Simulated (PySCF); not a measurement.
Two-component Hartree-Fock for Bk⁸⁴⁺ (berkelium, charge +84)

Start: [Ne] 3s2 3p1; 3p3/2 filled at m_j = +3/2. Calculated with PySCF 2.14 in an even-tempered Gaussian basis (17 s from 36 bohr⁻², ratio 2.4; 15 p from 47 bohr⁻², ratio 2.4; 4 d from 150 bohr⁻², ratio 2.6; 4 f from 230 bohr⁻², ratio 2.6): generalised Hartree-Fock with the X2C-1e Hamiltonian and a Gaussian nucleus; one run each with spin-orbit coupling (SO) screened by Boettger's factors, then bare. This is a chosen level, not necessarily the ground level.

| spinor shell | electrons | ε, screened SO (eV) | ε, bare SO (eV) | weight of nominal j (bare SO) | rms radius, bare SO (bohr) |
| --- | --- | --- | --- | --- | --- |
| 1s1/2 | 2 | -140953.7 | -140949.8 | 1.000 | 0.0140 |
| 2s1/2 | 2 | -33599.2 | -33598.4 | 1.000 | 0.0563 |
| 2p1/2 | 2 | -32804.7 | -32916.8 | 1.000 | 0.0467 |
| 2p3/2 | 4 | -27695.8 | -27671.2 | 1.000 | 0.0567 |
| 3s1/2 | 2 | -13567.5 | -13567.4 | 1.000 | 0.136 |
| 3p3/2 | 1 | -11921.5 | -11914.5 | 1.000 | 0.144 |

```tsv
quantity	screened SO	bare SO
E (hartree)	-22032.07294	-22036.56919
M_J	3/2	3/2
⟨J²⟩	3.750	3.750
⟨L²⟩	2.115	2.121
⟨S²⟩	0.865	0.871
```

Each row is a mean over spinors that exchange with the open shell spreads, by up to 39.999 eV (3s1/2).

Breit and QED terms are absent; they matter most for the inner s and p1/2 levels.

Densities and radii are taken from the X2C orbitals without a picture-change correction, which distorts them close to the nucleus.
